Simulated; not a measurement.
Compare A (`C[SiH](O)O[SiH3]`) with its isomer B (`O[SiH2]C(O)[SiH3]`).

Calculated with an electronic-structure code (gas phase, PBE0-D4/def2-TZVP geometries, no zero-point term in ΔE). CBS: MP2 limit from def2 TZ/QZ plus the TZ coupled-cluster correction, frozen cores. DFT in def2-TZVPP. B3LYP here is the variant with VWN-RPA as its local correlation; programs differ in this. One conformer a species, not always the lowest.

(1) Which is lower in electronic energy at CCSD(T)/CBS, and by how much? (An estimate is asked.)

(2) Give E(B) − E(A) in kJ/mol with PBE-D4, HF/def2-TZVPP, ωB97M-V, r2SCAN-D4, B3LYP, B3LYP-D4, MP2/def2-TZVPP. (Best estimate.)

Largest T1 diagnostic: 0.012.

Results:

(1) Computed: A, by 344.0 kJ/mol.

(2) The program gave: PBE-D4 312.0, HF/def2-TZVPP 372.4, ωB97M-V 338.5, r2SCAN-D4 340.6, B3LYP 342.1, B3LYP-D4 339.1, MP2/def2-TZVPP 352.2. None reverses the order clearly.

From PBE to PBE0 (25 % exact exchange), in def2-TZVPP and without D4, E(B) − E(A) moves by +13.9 kJ/mol. In def2-TZVPP, CCSD(T) changes the Hartree–Fock value by −30.7 kJ/mol (the triples alone add −5.3 kJ/mol) and MP2 changes it by −20.2 kJ/mol.

Wall-clock times of runs on species here (13 atoms): PBE-D4/def2-TZVPP single point (2 runs), 3.1 to 3.3 s each; CCSD(T)/def2-TZVPP single point (2 runs), 4.7 to 4.8 min each. They ran on 4 threads of Arm Neoverse V1. The hosts were shared, so the times are rough. The program was a development build.
